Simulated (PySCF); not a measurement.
C2H9NSi2, SMILES CN(C)[Si][SiH3] (connectivity only; charge and spin as stated), neutral, multiplicity 1. Atoms are numbered in the order given.

```xyz
14

Si     1.1618    -0.1386     0.0000
N     -0.0732     1.0693     0.0000
C      0.3426     2.4699     0.0000
C     -1.5229     0.9482     0.0000
H     -0.0416     2.9950     0.8931
H     -0.0416     2.9950    -0.8931
H      1.4401     2.5385     0.0000
H     -1.9555     1.4370    -0.8917
H     -1.9555     1.4370     0.8917
H     -1.8420    -0.1011     0.0000
Si    -0.1986    -2.1154     0.0000
H      0.6780    -3.3278     0.0000
H     -1.0860    -2.2056     1.2062
H     -1.0860    -2.2056    -1.2062
```
Charge 0, spin multiplicity 1.

Geometry optimised at ωB97X-D3(BJ)/def2-SVP. Other conformers were not sampled.

The numbers are results of ωB97X/def2-TZVP (PySCF), not measurements.

ESP charges are fitted to the potential on shells at 1.4 to 2.0 van der Waals radii. Atomic charges (e):

```json
[
 {"atom": "Si1", "Löwdin": "?", "ESP fit": "-0.34", "IAO": "0.25", "meta-Löwdin": "0.19"},
 {"atom": "N2", "Löwdin": "-0.04", "ESP fit": "0.38", "IAO": "-0.41", "meta-Löwdin": "-0.32"},
 {"atom": "C3", "Löwdin": "-0.33", "ESP fit": "-0.46", "IAO": "-0.29", "meta-Löwdin": "-0.22"},
 {"atom": "C4", "Löwdin": "-0.32", "ESP fit": "-0.38", "IAO": "-0.28", "meta-Löwdin": "-0.22"},
 {"atom": "H5", "Löwdin": "0.11", "ESP fit": "0.13", "IAO": "0.13", "meta-Löwdin": "0.10"},
 {"atom": "H6", "Löwdin": "0.11", "ESP fit": "0.13", "IAO": "0.13", "meta-Löwdin": "0.10"},
 {"atom": "H7", "Löwdin": "0.12", "ESP fit": "0.13", "IAO": "0.15", "meta-Löwdin": "0.12"},
 {"atom": "H8", "Löwdin": "0.12", "ESP fit": "0.11", "IAO": "0.13", "meta-Löwdin": "0.11"},
 {"atom": "H9", "Löwdin": "0.12", "ESP fit": "0.11", "IAO": "0.13", "meta-Löwdin": "0.11"},
 {"atom": "H10", "Löwdin": "0.12", "ESP fit": "0.11", "IAO": "0.14", "meta-Löwdin": "0.12"},
 {"atom": "Si11", "Löwdin": "?", "ESP fit": "0.55", "IAO": "0.26", "meta-Löwdin": "0.17"},
 {"atom": "H12", "Löwdin": "?", "ESP fit": "-0.14", "IAO": "-0.11", "meta-Löwdin": "-0.09"},
 {"atom": "H13", "Löwdin": "?", "ESP fit": "-0.16", "IAO": "-0.12", "meta-Löwdin": "-0.09"},
 {"atom": "H14", "Löwdin": "?", "ESP fit": "-0.16", "IAO": "-0.12", "meta-Löwdin": "-0.09"}
]
```

### Question
Complete the blanks. (An estimate is asked for; the answer gives what the named calculation found.)

### Answer

- Si1, Löwdin: 0.07
- Si11, Löwdin: 0.04
- H12, Löwdin: -0.04
- H13, Löwdin: -0.04
- H14, Löwdin: -0.04

Computed Mayer and Wiberg (Löwdin basis) orders of the bonds:
```json
[
 {"bond": "Si1–N2", "Mayer": "1.28", "Wiberg": "1.62"},
 {"bond": "N2–C3", "Mayer": "0.93", "Wiberg": "1.30"},
 {"bond": "N2–C4", "Mayer": "0.92", "Wiberg": "1.30"},
 {"bond": "C3–H5", "Mayer": "0.97", "Wiberg": "0.92"},
 {"bond": "C3–H6", "Mayer": "0.97", "Wiberg": "0.92"},
 {"bond": "C3–H7", "Mayer": "0.97", "Wiberg": "0.90"},
 {"bond": "C4–H8", "Mayer": "0.97", "Wiberg": "0.91"},
 {"bond": "C4–H9", "Mayer": "0.97", "Wiberg": "0.91"},
 {"bond": "C4–H10", "Mayer": "0.97", "Wiberg": "0.89"},
 {"bond": "Si1–Si11", "Mayer": "0.97", "Wiberg": "1.21"},
 {"bond": "Si11–H12", "Mayer": "0.97", "Wiberg": "0.97"},
 {"bond": "Si11–H13", "Mayer": "0.95", "Wiberg": "0.96"},
 {"bond": "Si11–H14", "Mayer": "0.95", "Wiberg": "0.96"}
]
```
